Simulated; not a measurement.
Valence configurations of Ts I (all share [Rn]). All-electron calculation, scalar-relativistic Kohn-Sham, PBE, spin-unpolarised, spherical densities, point nucleus. Program: a radial shooting solver on a logarithmic mesh with Libxc functionals. Energies are relative to 5f14 6d10 7s2 7p5; eigenvalues in eV.

valence,E (eV),e(5f),e(6d),e(7p),e(7s)
5f14 6d10 7s2 7p5,0.000,-139.82,-31.064,-6.137,-25.263
5f14 6d9 7s2 7p6,26.156,-144.63,-34.424,-7.024,-27.376
5f14 6d10 7s1.5 7p5.5,9.644,-141.01,-32.061,-6.513,-25.986
5f14 6d10 7s1 7p6,19.458,-142.17,-33.035,-6.879,-26.687
5f13 6d10 7s2 7p6,139.50,-152.34,-35.941,-7.068,-27.809

A standard periodic table (an extrapolation for this element) lists [Rn] 5f14 6d10 7s2 7p5 as the ground configuration; this level of theory agrees among the configurations tried. The energies are those of spherical spin-averaged densities, not of single terms.

Run times: 5 timed runs behind this took 0.27 to 0.28 s of wall time each (median 0.28 s), on one thread (processor not recorded).
